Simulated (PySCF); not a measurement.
B(Cl)(Me)2(OH2) (C2H8BClO), SMILES CB(C)Cl.O (of its parts, which are bonded in the computed structure), neutral, multiplicity 1.

The structure is a stationary point at PBE0-D3(BJ)/def2-SVP. The structure was generated by enumeration; whether it is a known compound was not checked.

These are ωB97X/def2-TZVP run with PySCF values and carry that method's errors.

Gas-phase values at a fixed geometry.

Q: Estimate the frontier levels, gap, dipole moment and polarisability. (Estimate from the structure and the level; the computed values follow.)

A: 
```
Quantity                                                                                                       Result
---------------------------------------------------------------------------------------------  ----------------------
highest occupied level                                                                                      -10.15 eV
lowest empty level                                                                                            1.91 eV
orbital gap                                                                                                  12.06 eV
dipole moment                                                                                                  3.63 D
quadrupole, principal values (traceless, Buckingham form, about the centre of nuclear charge)  -9.25, -0.73, 9.97 D·Å
mean static polarisability                                                                       58.3 bohr³ (8.64 Å³)
polarisability, principal values                                                               54.7, 57.8, 62.4 bohr³
```
